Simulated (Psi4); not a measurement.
Here is a job for Psi4.
```
memory 2 GB

molecule {
1 1
S     0.10558214   -0.00190789    0.04613646
H    -0.31822157    0.99705449   -0.76565970
H    -0.35082551   -0.98045104   -0.77282250
H    -1.02026722    0.01392277    0.80029891
}

set {
  basis sto-3g
}

energy('mp2')
print_variables()
```

What does this run give for the number of basis functions, MP2 correlation energy, nuclear repulsion energy?


| Item | Result |
|---|---|
| number of basis functions | 12 |
| MP2 correlation energy | -0.0434 Eh |
| nuclear repulsion energy | 19.5458 Eh |
